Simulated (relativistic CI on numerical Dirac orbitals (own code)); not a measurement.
## Radial parameters of U⁴³⁺

Calculated at this level of theory: Dirac-Coulomb-Breit CI, KLI orbitals optimised for each configuration, a model potential for QED, unscaled Slater integrals (own radial code, finite nucleus).

Slater integrals F^k, G^k are unscaled and averaged over j, outside the closed core [Ar] 3d10; ζ comes from projecting the Hamiltonian with its Breit term on Σ l·s of the shell.

- 4s2 4p6 4d10 4f3: F^2(4f,4f) = 350670, F^4(4f,4f) = 229860, F^6(4f,4f) = 168520, ζ(4f) = 33469 cm⁻¹; <r>(4f) = 0.3029, <r^2>(4f) = 0.1043 (bohr units).
- 4s2 4p6 4d9 4f4: ζ(4d) = 165760, F^2(4f,4f) = 350130, F^4(4f,4f) = 229480, F^6(4f,4f) = 168240, F^2(4d,4f) = 309810, F^4(4d,4f) = 201180, G^1(4d,4f) = 314200, G^3(4d,4f) = 217710, G^5(4d,4f) = 160270, ζ(4f) = 33230 cm⁻¹; <r>(4d) = 0.3252, <r^2>(4d) = 0.1211, <r>(4f) = 0.3033, <r^2>(4f) = 0.1046 (bohr units).
- 4s2 4p6 4d10 4f2 5s: F^2(4f,4f) = 353150, F^4(4f,4f) = 231580, F^6(4f,4f) = 169820, ζ(4f) = 34021, G^3(4f,5s) = 45040 cm⁻¹; <r>(4f) = 0.3011, <r^2>(4f) = 0.103, <r>(5s) = 0.5438, <r^2>(5s) = 0.3303 (bohr units).

Averages of the first 10 configurations, taken without configuration mixing, which lowers the lowest level and can move excited configurations by several eV; other configurations of the list can lie among them:

| Configuration | Parity | States | Average energy above the lowest level (eV) |
| --- | --- | --- | --- |
| 4s2 4p6 4d10 4f3 | odd | 364 | 34.1 |
| 4s2 4p6 4d9 4f4 | even | 10010 | 370.5 |
| 4s2 4p6 4d10 4f2 5s | even | 182 | 422.3 |
| 4s2 4p5 4d10 4f4 | odd | 6006 | 753.7 |
| 4s2 4p6 4d10 4f2 5p | odd | 546 | 564.4 |
| 4s2 4p6 4d10 4f 5s2 | odd | 14 | 826.4 |
| 4s 4p6 4d10 4f4 | even | 2002 | 1096.6 |
| 4s2 4p6 4d10 4f 5s 5p | even | 168 | 964.4 |
| 4s2 4p6 4d10 4f2 5d | even | 910 | 725.2 |
| 4s2 4p6 4d9 4f3 5s | odd | 7280 | 755.0 |

The calculation behind this took 2.4 s of wall time on one thread (processor not recorded).
